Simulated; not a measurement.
Coulomb parameter of the 6d shell of neutral meitnerium in the model configuration [Rn] 5f14 6d8 7s1, as a second difference U = [E(n + 0.5) + E(n - 0.5) - 2 E(n)] / (0.5)^2 with all orbitals relaxed. "Bare": the charge of the atom changes with n. "Screened": the 7s shell takes up the change at fixed total charge, which measures U(6d,6d) + U(7s,7s) - 2 U(6d,7s). Calculated with a radial shooting solver on a logarithmic mesh with Libxc functionals: Dirac Kohn-Sham, PBE, spin-unpolarised, spherical densities, finite nucleus; open shells are shared between the two j in proportion to 2j + 1; Fermi nuclear charge, rms radius 6.02 fm (estimated from 0.836 A^(1/3) + 0.57 fm).

[
 {"case": "start", "configuration": "[Rn] 5f14 6d8 7s1", "E - E(n) (eV)": "0.000"},
 {"case": "bare +0.5", "configuration": "[Rn] 5f14 6d8.5 7s1", "E - E(n) (eV)": "-1.621"},
 {"case": "bare -0.5", "configuration": "[Rn] 5f14 6d7.5 7s1", "E - E(n) (eV)": "3.650"},
 {"case": "screened +0.5", "configuration": "[Rn] 5f14 6d8.5 7s0.5", "E - E(n) (eV)": "1.282"},
 {"case": "screened -0.5", "configuration": "[Rn] 5f14 6d7.5 7s1.5", "E - E(n) (eV)": "-1.198"}
]

U(bare) = 8.116 eV, U(screened by 7s) = 0.333 eV. The step up makes a negative ion, whose loosely bound charge lowers the bare value.

Run times: 5 timed runs behind this took 0.2 to 0.37 s of wall time each (median 0.2 s), on one thread (processor not recorded).
